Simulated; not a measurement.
The numbers below are computed, except where a source is named.
Tc, configuration [Kr] 4d5 5s2 (the NIST ground configuration). Code: a radial shooting solver on a logarithmic mesh with Libxc functionals. Model: scalar-relativistic Kohn-Sham, BLYP, spin-polarised, spherical densities, finite nucleus; open shells are filled with parallel spins first (spin-orbit coupling, left out, can overturn this in heavy ions); Fermi nuclear charge, rms radius 4.4112 fm.

Local quantities along the radius. ELF = 1/(1 + alpha^2) is the electron localisation function; alpha = (tau - tau_W)/tau_unif compares the Pauli kinetic energy density with that of the uniform gas (summed over spins). tau is taken from the large components.

r (bohr)	ELF	alpha
0.002086	1.000	0.02225
0.002409	0.999	0.02276
0.002805	0.999	0.02353
0.003239	0.999	0.02452
0.003741	0.999	0.02581
0.00432	0.999	0.02749
0.00503	0.999	0.02978
0.005809	0.999	0.03261
0.006708	0.999	0.03628
0.00781	0.998	0.04142
0.009019	0.998	0.04796
0.01042	0.997	0.05686
0.01203	0.995	0.06920
0.014	0.992	0.08792
0.01617	0.987	0.1141
0.01868	0.977	0.1535
0.02157	0.956	0.2142
0.02511	0.909	0.3164
0.029	0.819	0.4704
0.03349	0.669	0.7030
0.03868	0.492	1.016
0.04503	0.354	1.350
0.05201	0.308	1.498
0.06006	0.347	1.371
0.06992	0.470	1.062
0.08075	0.616	0.7902
0.09326	0.724	0.6178
0.1077	0.769	0.5487
0.1254	0.742	0.5892
0.1448	0.627	0.7708
0.1672	0.438	1.133
0.1931	0.302	1.520
0.2248	0.313	1.480
0.2597	0.466	1.071
0.2999	0.651	0.7323
0.3491	0.759	0.5639
0.4032	0.774	0.5398
0.4656	0.702	0.6515
0.5377	0.495	1.011
0.626	0.242	1.770
0.723	0.200	2.001
0.8349	0.390	1.252
0.9643	0.664	0.7116
1.123	0.765	0.5550
1.296	0.736	0.5991
1.497	0.631	0.7647
1.729	0.482	1.038
2.013	0.350	1.364
2.325	0.305	1.510
2.685	0.338	1.399
3.126	0.425	1.163
3.61	0.520	0.9603
4.169	0.599	0.8191
4.814	0.647	0.7390
5.605	0.661	0.7163
6.473	0.635	0.7579
7.475	0.564	0.8799
8.633	0.441	1.126
10.05	0.272	1.635
11.61	0.127	2.616

On this mesh the ELF has minima near r = 0.052, 0.19, 0.72, 2.3 bohr, which separate the shells, and maxima near 0.11 (0.77), 0.40 (0.77), 1.1 (0.76), 5.6 (0.66).

Timing: the calculation behind this took 0.28 s (wall time) on one thread (processor not recorded).
